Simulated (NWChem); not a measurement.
System: Ga₂H₆; SMILES of its parts [GaH3].[GaH3]

Output (shortened):

```
             Northwest Computational Chemistry Package (NWChem) 7.3.0
             --------------------------------------------------------

 C2  symmetry detected

                             Geometry "geometry" -> ""
                             -------------------------

 Output coordinates in angstroms (scale by  1.889725989 to convert to a.u.)

  No.       Tag          Charge          X              Y              Z
 ---- ---------------- ---------- -------------- -------------- --------------
    1 Ga                  31.0000     1.32166977    -0.00171604    -0.00044675
    2 Ga                  31.0000    -1.32166977     0.00171604    -0.00044675
    3 H                    1.0000    -0.03815566     1.25735404     0.01498387
    4 H                    1.0000     2.05081426     0.04951386     1.36647242
    5 H                    1.0000     2.05081426     0.04951386    -1.36760692
    6 H                    1.0000     0.03815566    -1.25735404     0.01498387
    7 H                    1.0000    -2.05081426    -0.04951386     1.36647242
    8 H                    1.0000    -2.05081426    -0.04951386    -1.36760692

 Effective nuclear repulsion energy (a.u.)     291.3189546782

      Symmetry information
      --------------------

 Group name             C2
 Group number              4
 Group order               2
 No. of unique centers     4

                                Z-matrix (autoz)
                                --------

 Units are Angstrom for bonds and degrees for angles

      Type          Name      I     J     K     L     M      Value
      ----------- --------  ----- ----- ----- ----- ----- ----------
    1 Stretch                  1     2                       2.64334
    2 Stretch                  1     3                       1.85327
    3 Stretch                  1     4                       1.55008
    4 Stretch                  1     5                       1.55029
    5 Stretch                  1     6                       1.79563
    6 Stretch                  2     3                       1.79563
    7 Stretch                  2     6                       1.85327
    8 Stretch                  2     7                       1.55008
    9 Stretch                  2     8                       1.55029
   10 Bend                     1     2     3                44.44755
   11 Bend                     1     2     6                42.72454
   12 Bend                     1     2     7               118.05693
   13 Bend                     1     2     8               118.05274
   14 Bend                     1     3     2                92.82791
   15 Bend                     1     6     2                92.82791
   16 Bend                     2     1     3                42.72454
   17 Bend                     2     1     4               118.05693
   18 Bend                     2     1     5               118.05274
   19 Bend                     2     1     6                44.44755
   20 Bend                     3     1     4               108.38200
   21 Bend                     3     1     5               109.26827
   22 Bend                     3     1     6                87.16388
   23 Bend                     3     2     6                87.16388
   24 Bend                     3     2     7               110.59557
   25 Bend                     3     2     8               111.52310
   26 Bend                     4     1     5               123.73409
   27 Bend                     4     1     6               110.59557
   28 Bend                     5     1     6               111.52310
   29 Bend                     6     2     7               108.38200
   30 Bend                     6     2     8               109.26827
   31 Bend                     7     2     8               123.73409
   32 Torsion                  1     3     2     6           0.95525
   33 Torsion                  1     3     2     7         109.53829
   34 Torsion                  1     3     2     8        -108.65526
   35 Torsion                  1     6     2     3          -0.98592
   36 Torsion                  1     6     2     7        -111.75947
   37 Torsion                  1     6     2     8         110.84109
   38 Torsion                  2     3     1     4        -111.75947
   39 Torsion                  2     3     1     5         110.84109
   40 Torsion                  2     3     1     6          -0.98592
   41 Torsion                  2     6     1     3           0.95525
   42 Torsion                  2     6     1     4         109.53829
   43 Torsion                  2     6     1     5        -108.65526
   44 Torsion                  3     1     2     6        -178.59371
   45 Torsion                  3     1     2     7         -91.48283
   46 Torsion                  3     1     2     8          92.88873
   47 Torsion                  3     2     1     4          87.11088
   48 Torsion                  3     2     1     5         -88.51756
   49 Torsion                  3     2     1     6         178.59371
   50 Torsion                  4     1     2     6         -91.48283
   51 Torsion                  4     1     2     7          -4.37194
   52 Torsion                  4     1     2     8         179.99962
   53 Torsion                  5     1     2     6          92.88873
   54 Torsion                  5     1     2     7         179.99962
   55 Torsion                  5     1     2     8           4.37117
   56 Torsion                  6     1     2     7          87.11088
   57 Torsion                  6     1     2     8         -88.51756

  xc_inp: hfexch multiplicative factor not found.

                           NWChem Geometry Optimization
                           ----------------------------

 maximum gradient threshold         (gmax) =   0.000450
 rms gradient threshold             (grms) =   0.000300
 maximum cartesian step threshold   (xmax) =   0.001800
 rms cartesian step threshold       (xrms) =   0.001200
 fixed trust radius                (trust) =   0.300000
 source of zmatrix                         =   autoz

          -------------------
          Energy Minimization
          -------------------

 Using diagonal initial Hessian
 Scaling for Hessian diagonals: bonds = 1.00  angles = 0.25  torsions = 0.10

          --------
          Step   0

                                 NWChem DFT Module
                                 -----------------

 Summary of "ao basis" -> "ao basis" (spherical)
 ------------------------------------------------------------------------------
       Tag                 Description            Shells   Functions and Types
 ---------------- ------------------------------  ------  ---------------------
 Ga                          6-31g*                 12       32   5s4p3d
 H                           6-31g*                  2        2   2s

      Symmetry analysis of basis
      --------------------------

        a          38
        b          38

            General Information
            -------------------
          SCF calculation type: DFT
          Wavefunction type:  closed shell.
          No. of atoms     :     8
          No. of electrons :    68
           Alpha electrons :    34
            Beta electrons :    34
          Charge           :     0
          Spin multiplicity:     1
          Use of symmetry is: on ; symmetry adaption is: on
          Maximum number of iterations: 150
          AO basis - number of functions:    76
                     number of shells:    36
          Convergence on energy requested:  1.00D-06
          Convergence on density requested:  1.00D-05
          Convergence on gradient requested:  5.00D-04

              XC Information
              --------------
                     Hartree-Fock (Exact) Exchange  1.000

      Superposition of Atomic Density Guess
      -------------------------------------

 Sum of atomic energies:       -3848.88019186

      Non-variational initial energy
      ------------------------------

 Total energy =   -3849.452063
 1-e energy   =   -5951.664270
 2-e energy   =    1810.893252
 HOMO         =      -0.348594
 LUMO         =       0.011166

      Symmetry analysis of molecular orbitals - initial
      -------------------------------------------------

  Numbering of irreducible representations:

     1 a           2 b

  Orbital symmetries:

     1 b           2 a           3 a           4 b           5 b
     6 a           7 b           8 a           9 b          10 a
    11 a          12 b          13 a          14 b          15 a
    16 b          17 b          18 a          19 a          20 a
    21 b          22 b          23 b          24 a          25 b
    26 a          27 a          28 b          29 a          30 b
    31 a          32 a          33 b          34 b          35 a
    36 b          37 a          38 b          39 a          40 b
    41 a          42 b          43 a          44 a

[...]

      ----------------------
      Optimization converged
      ----------------------

  Step       Energy      Delta E   Gmax     Grms     Xrms     Xmax
  ---- ---------------- -------- -------- -------- -------- --------
@    7   -3849.36793624 -3.0D-07  0.00011  0.00002  0.00030  0.00080
                                     ok       ok       ok       ok

                                Z-matrix (autoz)
                                --------

 Units are Angstrom for bonds and degrees for angles

      Type          Name      I     J     K     L     M      Value     Gradient
      ----------- --------  ----- ----- ----- ----- ----- ---------- ----------
    1 Stretch                  1     2                       2.66618    0.00011
    2 Stretch                  1     3                       1.78661    0.00005
    3 Stretch                  1     4                       1.56615   -0.00000
    4 Stretch                  1     5                       1.56615   -0.00001
    5 Stretch                  1     6                       1.78570    0.00004
    6 Stretch                  2     3                       1.78570    0.00004
    7 Stretch                  2     6                       1.78661    0.00005
    8 Stretch                  2     7                       1.56615   -0.00000
    9 Stretch                  2     8                       1.56615   -0.00001
   10 Bend                     1     2     3                41.73808   -0.00001
   11 Bend                     1     2     6                41.71198   -0.00002
   12 Bend                     1     2     7               115.33599    0.00001
   13 Bend                     1     2     8               115.07146    0.00000
   14 Bend                     1     3     2                96.54994    0.00004
   15 Bend                     1     6     2                96.54994    0.00004
   16 Bend                     2     1     3                41.71198   -0.00002
   17 Bend                     2     1     4               115.33599    0.00001
   18 Bend                     2     1     5               115.07146    0.00000
   19 Bend                     2     1     6                41.73808   -0.00001
   20 Bend                     3     1     4               108.53879    0.00002
   21 Bend                     3     1     5               108.49499    0.00001
   22 Bend                     3     1     6                83.44984   -0.00004
   23 Bend                     3     2     6                83.44984   -0.00004
   24 Bend                     3     2     7               108.56008    0.00001
   25 Bend                     3     2     8               108.53162    0.00001
   26 Bend                     4     1     5               129.59252   -0.00002
   27 Bend                     4     1     6               108.56008    0.00001
   28 Bend                     5     1     6               108.53162    0.00001
   29 Bend                     6     2     7               108.53879    0.00002
   30 Bend                     6     2     8               108.49499    0.00001
   31 Bend                     7     2     8               129.59252   -0.00002
   32 Torsion                  1     3     2     6           0.16057    0.00000
   33 Torsion                  1     3     2     7         107.56057    0.00001
   34 Torsion                  1     3     2     8        -107.19366    0.00000
   35 Torsion                  1     6     2     3          -0.16065   -0.00000
   36 Torsion                  1     6     2     7        -107.58344   -0.00000
   37 Torsion                  1     6     2     8         107.23278   -0.00001
   38 Torsion                  2     3     1     4        -107.58344   -0.00000
   39 Torsion                  2     3     1     5         107.23278   -0.00001
   40 Torsion                  2     3     1     6          -0.16065   -0.00000
   41 Torsion                  2     6     1     3           0.16057    0.00000
   42 Torsion                  2     6     1     4         107.56057    0.00001
   43 Torsion                  2     6     1     5        -107.19366    0.00000
   44 Torsion                  3     1     2     6        -179.76025    0.00000
   45 Torsion                  3     1     2     7         -89.90312    0.00000
   46 Torsion                  3     1     2     8          90.15476    0.00000
   47 Torsion                  3     2     1     4          89.85713   -0.00000
   48 Torsion                  3     2     1     5         -90.08499    0.00000
   49 Torsion                  3     2     1     6         179.76025   -0.00000
   50 Torsion                  4     1     2     6         -89.90312    0.00000
   51 Torsion                  4     1     2     7          -0.04598    0.00000
   52 Torsion                  4     1     2     8        -179.98811    0.00000
   53 Torsion                  5     1     2     6          90.15476    0.00000
   54 Torsion                  5     1     2     7        -179.98811    0.00000
   55 Torsion                  5     1     2     8           0.06977    0.00000
   56 Torsion                  6     1     2     7          89.85713   -0.00000
   57 Torsion                  6     1     2     8         -90.08499    0.00000

                         Geometry "geometry" -> "geometry"
                         ---------------------------------

 Output coordinates in angstroms (scale by  1.889725989 to convert to a.u.)

  No.       Tag          Charge          X              Y              Z
 ---- ---------------- ---------- -------------- -------------- --------------
    1 Ga                  31.0000     1.33280685     0.02745961     0.00349842
    2 Ga                  31.0000    -1.33280685    -0.02745961     0.00349842
    3 H                    1.0000    -0.02509807     1.18851708     0.00598558
    4 H                    1.0000     2.00284933     0.04183253     1.41900788
    5 H                    1.0000     1.99630198     0.04199337    -1.41508926
    6 H                    1.0000     0.02509807    -1.18851708     0.00598558
    7 H                    1.0000    -2.00284933    -0.04183253     1.41900788
    8 H                    1.0000    -1.99630198    -0.04199337    -1.41508926

 Effective nuclear repulsion energy (a.u.)     290.1196544718

      Symmetry information
      --------------------

 Group name             C2
 Group number              4
 Group order               2
 No. of unique centers     4

                Final and change from initial internal coordinates
                --------------------------------------------------

                                Z-matrix (autoz)
                                --------

 Units are Angstrom for bonds and degrees for angles

[...]
```

Level: Hartree-Fock/6-31G* (spherical d). 

Q: Reconstruct the input file.

A: Several could match; the one computed here: the input that was run:
```
start job
memory heap 200 mb stack 900 mb global 1100 mb
geometry units angstroms
  Ga     1.321250    -0.033100    -0.003974
  Ga    -1.321250     0.033100     0.004215
  H     -0.008248     1.257939     0.012591
  H      2.055719     0.004046     1.360548
  H      2.047084    -0.002444    -1.373510
  H      0.008346    -1.257865     0.018511
  H     -2.047084     0.002444     1.373510
  H     -2.055719    -0.004046    -1.360548
end
basis spherical
  * library 6-31g*
end
dft
  xc hfexch
  iterations 150
end
driver
  maxiter 150
end
task dft optimize
```
